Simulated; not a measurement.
Reactions of ClFH6Si3 (`F[Si]([SiH3])([SiH3])Cl`).

Gas-phase electronic energies from the program, PBE0-D4/def2-TZVP geometries. CCSD(T)/CBS is the MP2 limit (def2-TZVPP, def2-QZVPP) plus CCSD(T) − MP2 in def2-TZVPP, frozen cores. This one scheme is used for every species. For Mg outer-core shells are correlated without core-valence functions, which leaves a few kJ/mol of doubt a bond. One conformer a species, not always the lowest.

(1) Order these by ΔE at CCSD(T)/CBS, lowest first. (An estimate is asked.)
A. `F[Si]([SiH3])([SiH3])Cl` + `CO[Si](O)(O)O` → `CO[Si](O)(O)O[SiH3]` + `F[SiH]([SiH3])Cl`
B. `F[Si]([SiH3])([SiH3])Cl` + `C=C=C(O)Cl` → `C=C=C(Cl)O[SiH3]` + `F[SiH]([SiH3])Cl`
C. `F[Si]([SiH3])([SiH3])Cl` + H₂ → `F[SiH]([SiH3])[SiH3]` + HCl
D. `F[Si]([SiH3])([SiH3])Cl` → `F[SiH]([SiH3])Cl` + `[SiH2]`
E. `F[Si]([SiH3])([SiH3])Cl` + CH₄ → `C[Si](F)([SiH3])[SiH3]` + HCl
F. `F[Si]([SiH3])([SiH3])Cl` + H₂O → `O[Si]([SiH3])([SiH3])Cl` + H–F
G. `F[Si]([SiH3])([SiH3])Cl` + `[OH][Mg][Cl]` → `[SiH3][O][Mg][Cl]` + `F[SiH]([SiH3])Cl`

Largest T1 diagnostic: 0.014, for `[SiH2]`.

## Answers

(1) G (-122.7 kJ/mol), A (-112.9 kJ/mol), B (-86.0 kJ/mol), F (+36.2 kJ/mol), C (+86.7 kJ/mol), E (+106.0 kJ/mol), D (+234.4 kJ/mol).

Wall-clock times of runs on species here: PBE0-D4/def2-TZVP vibrational analysis (15 runs), 0.15 s to 3.5 min each. They ran on 2 to 4 threads of various AMD EPYC and Arm Neoverse processors (where recorded), plus one NVIDIA H100 GPU for one of the runs. Some shared hosts and GPUs; development build.
